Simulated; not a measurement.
Saddle point of C2H7BClF, singlet (C₂H₆BCl ([CH3][B]([CH3])[Cl]) + HF → C₂H₆BF ([CH3][B]([CH3])[F]) + HCl; bonds formed: B1–F6, Cl2–H5; bonds broken: B1–Cl2, H5–F6), PBE0-D4/def2-TZVP structure:

B1  (0.004, 0.135, -0.146)
Cl2  (0.709, -0.106, -2.117)
C3  (1.217, 0.123, 0.836)
C4  (-1.317, -0.678, 0.028)
H5  (0.117, 1.229, -1.584)
F6  (-0.320, 1.613, -0.596)
H7  (0.886, 0.456, 1.826)
H8  (2.036, 0.771, 0.519)
H9  (1.611, -0.890, 0.955)
H10  (-1.800, -0.389, 0.968)
H11  (-1.110, -1.749, 0.091)
H12  (-2.033, -0.517, -0.780)
(Å)

Energies are electronic, without zero-point energy. Barriers and step energies count from the start structure reached by relaxing down the imaginary mode; all methods use the PBE0-D4 structures, on which another method's saddle can fall below an end. Basis: def2-TZVPP, with def2-QZVPP for the basis limit; cores frozen in the correlated methods. B3LYP uses VWN-RPA correlation. Extrapolation: Hartree–Fock as exp(−7.88 √X), correlation as X^−2.97.

| method | barrier (eV) | step energy (eV) |
| --- | --- | --- |
| SPW92 | 0.164 | -0.395 |
| PBE-D4 | 0.495 | -0.389 |
| BLYP-D4 | ? | -0.480 |
| r2SCAN-D4 | 0.519 | -0.464 |
| B97M-V | 0.701 | -0.523 |
| PBE0-D4 | 0.610 | -0.407 |
| B3LYP-D4 | 0.697 | -0.498 |
| r2SCAN0-D4 | ? | -0.460 |
| BHLYP-D4 | ? | -0.536 |
| CAM-B3LYP-D4 | 0.660 | -0.557 |
| wB97X-V | 0.660 | -0.490 |
| wB97M-V | 0.622 | -0.482 |
| B2PLYP | 0.721 | -0.510 |
| PBE-QIDH | 0.672 | -0.425 |
| RPA on PBE | 0.645 | -0.526 |
| HF | 1.224 | -0.665 |
| MP2 | 0.666 | -0.408 |
| CCSD | 0.799 | -0.521 |
| CCSD(T) | 0.704 | -0.486 |

(1) Fill in the withheld barriers. (Judge from chemistry; the value comes from the calculation.)

T1 diagnostic: at most 0.011. The end structure is not quite a true minimum (one mode of 28i cm⁻¹).

## Answers

(1) The calculation gives: BHLYP-D4 0.826; BLYP-D4 0.620; r2SCAN0-D4 0.616 eV. Each is the energy of the saddle less that of the start structure, by the same method.

For comparison, the barrier by CCSD(T) at an estimated basis limit (MP2 extrapolated from triple and quadruple zeta, plus CCSD(T) − MP2 in triple zeta) is 0.746 eV.

Labels in which every atom is bracketed show which atoms are joined, not bond orders.

For scale, one of the runs: CCSD(T)/def2-TZVPP, 264 basis functions, launched by `dft run in.yaml --threads 8 --pin off --events-out ev --progress --plain --max-ram 19148MiB`. The run took 2.4 min on 8 CPU threads of an Arm Neoverse V1 (shared host), with 6.7 GiB of host memory at its peak.
